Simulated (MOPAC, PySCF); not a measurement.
[Mo(CH3)6], neutral singlet in the gas phase. 

Cartesian coordinates (Å):
```xyz
25

Mo    -0.2678     0.0643    -0.1797
C      1.2826     1.3858     0.6410
H      0.6998     2.0868     1.2797
H      1.7499     1.9641    -0.1835
H      2.0737     0.9148     1.2518
C      1.5861    -1.1111    -0.2420
H      2.2510    -1.0490     0.6383
H      2.1162    -0.6942    -1.1275
H      1.3427    -2.1753    -0.4444
C     -0.4603    -1.1256    -1.9262
H     -1.3564    -0.6594    -2.4024
H     -0.7171    -2.1705    -1.6496
H      0.3714    -1.1329    -2.6566
C     -2.2263    -0.2558     0.5728
H     -2.4550    -1.2245     1.0571
H     -2.8302    -0.1669    -0.3623
H     -2.5147     0.5737     1.2533
C      0.0490    -0.6249     1.8814
H      1.0808    -0.5792     2.2742
H     -0.2778    -1.6881     1.8425
H     -0.6291    -0.0712     2.5643
C     -0.6388     1.9411    -1.0979
H     -1.6343     1.7553    -1.5686
H      0.1011     2.1186    -1.9076
H     -0.7062     2.8420    -0.4584
```
Charge 0, multiplicity 1.

All levels are single points at this geometry (BP86-D3(BJ)/def2-SVP); Pople sets use spherical d functions. Orbital energies aren't observables, and empty levels follow the basis.

TPSSh-D3(BJ)/def2-TZVP in PySCF gives gap (eV) = 3.76.

Estimate the gap (eV) from each of these levels: B3LYP/LANL2DZ in PySCF; BP86/6-31G* (LANL2DZ on Mo) in PySCF; M06-2X/6-31G* (LANL2DZ on Mo) in PySCF; SVWN5/6-31G* (LANL2DZ on Mo) in PySCF; PM7 in MOPAC.


```json
[
 {"level": "B3LYP/LANL2DZ in PySCF", "gap (eV)": "4.37"},
 {"level": "BP86/6-31G* (LANL2DZ on Mo) in PySCF", "gap (eV)": "2.76"},
 {"level": "M06-2X/6-31G* (LANL2DZ on Mo) in PySCF", "gap (eV)": "6.76"},
 {"level": "SVWN5/6-31G* (LANL2DZ on Mo) in PySCF", "gap (eV)": "2.69"},
 {"level": "PM7 in MOPAC", "gap (eV)": "10.38"}
]
```
